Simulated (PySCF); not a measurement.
PySCF 2.14 output of a UHF calculation on a single atom or ion in cc-pVDZ-X2C (9s8p6d4f1g, 100 functions), with the spin-free X2C one-electron Hamiltonian (Gaussian nucleus):

```
SCF conv_tol = 1e-09
number electrons alpha = 45  beta = 43
cycle= 1 E= -26444.2222290774  delta_E= -0.00493  |g|= 0.023  |ddm|= 0.0952
cycle= 2 E= -26444.222910892  delta_E= -0.000682  |g|= 0.0109  |ddm|= 0.0641
cycle= 3 E= -26444.2234223299  delta_E= -0.000511  |g|= 0.0067  |ddm|= 0.0896
cycle= 4 E= -26444.2238144209  delta_E= -0.000392  |g|= 0.0063  |ddm|= 0.082
cycle= 5 E= -26444.2241821388  delta_E= -0.000368  |g|= 0.00611  |ddm|= 0.0795
cycle= 6 E= -26444.2265130488  delta_E= -0.00233  |g|= 0.00963  |ddm|= 0.655
cycle= 7 E= -26444.2262935697  delta_E= 0.000219  |g|= 0.00619  |ddm|= 0.0997
cycle= 8 E= -26444.227072074  delta_E= -0.000779  |g|= 0.0129  |ddm|= 0.451
cycle= 9 E= -26444.2271929749  delta_E= -0.000121  |g|= 0.0125  |ddm|= 0.14
cycle= 10 E= -26444.2272397706  delta_E= -4.68e-05  |g|= 0.0112  |ddm|= 0.0465
cycle= 11 E= -26444.2273170768  delta_E= -7.73e-05  |g|= 0.00721  |ddm|= 0.0608
cycle= 12 E= -26444.2273634991  delta_E= -4.64e-05  |g|= 0.000221  |ddm|= 0.0368
cycle= 13 E= -26444.2273643368  delta_E= -8.38e-07  |g|= 0.00038  |ddm|= 0.0202
cycle= 14 E= -26444.2273644616  delta_E= -1.25e-07  |g|= 7.99e-05  |ddm|= 0.00425
cycle= 15 E= -26444.2273644685  delta_E= -6.9e-09  |g|= 4.88e-05  |ddm|= 0.00138
cycle= 16 E= -26444.2273644704  delta_E= -1.91e-09  |g|= 1.69e-06  |ddm|= 0.000143
cycle= 17 E= -26444.2273644704  delta_E= -1.09e-11  |g|= 2.23e-07  |ddm|= 5.23e-06
converged SCF energy = -26444.2273644704  <S^2> = 2.0060309  2S+1 = 3.0040179
```

The run itself started from symmetry-adapted Hartree-Fock orbitals and held the occupation by maximum overlap, so the iterations belong to that start.

**Question.** Which element, charge and spin multiplicity is this?

**Answer.** Th²⁺ (thorium, charge +2), multiplicity 3; the state was [Rn] 5f1 6d1, one real determinant.

⟨L²⟩ = 15.77 against 30 for a pure H term, so this real determinant mixes terms. Spin-orbit coupling, absent here, splits the open shell strongly. The s, p, d and f populations moved away from the nominal configuration during the SCF.
